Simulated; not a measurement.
Reactions of CH$_{10}$AlBSi$_{2}$ (`CB[SiH2][SiH2][AlH2]`).

Program: an electronic-structure code. Geometries: PBE0-D4/def2-TZVP. ΔE: electronic, gas phase. CBS: MP2 limit from def2 TZ/QZ plus the TZ coupled-cluster correction, frozen cores. This one scheme is used for every species. Functionals use def2-TZVPP. Elements past krypton have def2 core potentials. For Te outer-core shells are correlated without core-valence functions, which leaves a few kJ/mol of doubt a bond. One conformer a species, not always the lowest. Close contacts that the SMILES don't draw, and that count in the energies: Al···Te 2.86 Å in `O=C[Te][SiH2][AlH2]`.

| reaction | CCSD(T)/CBS(def2) (eV) |
| --- | --- |
| `CB[SiH2][SiH2][AlH2]` + H₂S → `CB[SiH2]S` + `[AlH2][SiH3]` | ? |
| `CB[SiH2][SiH2][AlH2]` → `C[SiH2][B]([AlH2])[SiH3]` | 0.48 |
| `CB[SiH2][SiH2][AlH2]` + `O=C[TeH]` → `O=C[Te][SiH2][AlH2]` + `CB[SiH3]` | -0.70 |
| `CB[SiH2][SiH2][AlH2]` + `[SiH3]Cl` → `CB[SiH2][SiH2]Cl` + `[AlH2][SiH3]` | ? |
| `CB[SiH2][SiH2][AlH2]` + `CBF` → `CBB(C)F` + `[AlH2][SiH2][SiH3]` | 0.21 |
| `CB[SiH2][SiH2][AlH2]` → `CB[SiH2][AlH2]` + `[SiH2]` | 2.55 |
| `CB[SiH2][SiH2][AlH2]` + `CCN` → `CB[SiH2]CC` + `N[SiH2][AlH2]` | -0.73 |
| `CB[SiH2][SiH2][AlH2]` + `[AlH2][CH2][SiH3]` → `CB[SiH2][AlH2]` + `[AlH2][SiH2]C[SiH3]` | 0.10 |
| `CB[SiH2][SiH2][AlH2]` + H₂O → `O[SiH2][AlH2]` + `CB[SiH3]` | ? |
| `CB[SiH2][SiH2][AlH2]` + `N[SiH3]` → `CB[SiH2]N` + `[AlH2][SiH2][SiH3]` | 0.16 |

**Question.** Fill in the missing values. (Estimate.)

**Answer.** Computed: `CB[SiH2][SiH2][AlH2]` + H₂S → `CB[SiH2]S` + `[AlH2][SiH3]`: -0.36 eV; `CB[SiH2][SiH2][AlH2]` + `[SiH3]Cl` → `CB[SiH2][SiH2]Cl` + `[AlH2][SiH3]`: +0.13 eV; `CB[SiH2][SiH2][AlH2]` + H₂O → `O[SiH2][AlH2]` + `CB[SiH3]`: -0.46 eV.

Largest T1 diagnostic: 0.016, for `O=C[TeH]`.

Wall times of runs on species here (3 to 16 atoms): PBE0-D4/def2-TZVPP single point (24 runs), 0.2 to 6 s each; PBE0-D4/def2-TZVP relaxation (24 runs), 0.6 s to 2.5 min each; CCSD(T)/def2-TZVPP single point (24 runs), 0.3 s to 20 min each; PBE0-D4/def2-TZVP vibrational analysis (19 runs), 0.8 s to 5.3 min each. They ran on 2 to 4 threads of various AMD EPYC, Arm Neoverse and Intel Xeon processors (where recorded). Some hosts were shared, so the times are rough. The program was a development build.
